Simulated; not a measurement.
Reactions of ClFH$_{4}$HfN$_{2}$ (`[NH2][Hf]([NH2])([F])[Cl]`).

Calculated with an electronic-structure code (gas phase, PBE0-D4/def2-TZVP geometries, no zero-point term in ΔE). CBS: MP2 limit from def2 TZ/QZ plus the TZ coupled-cluster correction, frozen cores. This one scheme is used for every species. Double bonds are as drawn, so ΔE can hold a change between cis and trans. Functionals use def2-TZVPP. def2 core potentials past Kr. For Br, Hf outer-core shells are correlated without core-valence functions, which leaves a few kJ/mol of doubt a bond. Scalar relativity is left out up to krypton. One conformer a species, not always the lowest.

```json
{"reaction": "`[NH2][Hf]([NH2])([F])[Cl]` + `NB(O)F` → `[NH2][Hf]([NH2])([OH])[Cl]` + `NB(F)F`", "PBE0-D4 (kJ/mol)": "22", "MP2/CBS(def2) (kJ/mol)": "16", "PBE-D4 (kJ/mol)": "24", "ωB97X-V (kJ/mol)": "22", "CCSD(T)/CBS(def2) (kJ/mol)": "17"}
{"reaction": "`[NH2][Hf]([NH2])([F])[Cl]` + `FC(F)(F)OBCl` → `[NH2][Hf]([NH2])([Cl])[Cl]` + `FBOC(F)(F)F`", "PBE0-D4 (kJ/mol)": "-46", "MP2/CBS(def2) (kJ/mol)": "-50", "PBE-D4 (kJ/mol)": "-37", "ωB97X-V (kJ/mol)": "-42", "CCSD(T)/CBS(def2) (kJ/mol)": "-49"}
{"reaction": "`[NH2][Hf]([NH2])([F])[Cl]` + H₂O → `[NH2][Hf]([OH])([F])[Cl]` + NH₃", "PBE0-D4 (kJ/mol)": "-68", "MP2/CBS(def2) (kJ/mol)": "-68", "PBE-D4 (kJ/mol)": "-67", "ωB97X-V (kJ/mol)": "-74", "CCSD(T)/CBS(def2) (kJ/mol)": "-68"}
{"reaction": "`[NH2][Hf]([NH2])([F])[Cl]` + `F/C=C/Br` → `[NH2][Hf]([F])([Cl])[Br]` + `N/C=C\\F`", "PBE0-D4 (kJ/mol)": "-120", "MP2/CBS(def2) (kJ/mol)": "-114", "PBE-D4 (kJ/mol)": "-114", "ωB97X-V (kJ/mol)": "-115", "CCSD(T)/CBS(def2) (kJ/mol)": "-113"}
```

Largest T1 diagnostic: 0.015, for `[NH2][Hf]([OH])([F])[Cl]`.

Wall times of runs on species here (3 to 10 atoms): PBE-D4/def2-TZVPP single point (13 runs), 0.25 to 3.5 s each; PBE0-D4/def2-TZVP vibrational analysis (12 runs), 0.8 s to 2.5 min each. They ran on 2 to 4 threads of various AMD EPYC, Arm Neoverse and Intel Xeon processors (where recorded). Some hosts were shared, so the times are rough. The program was a development build.
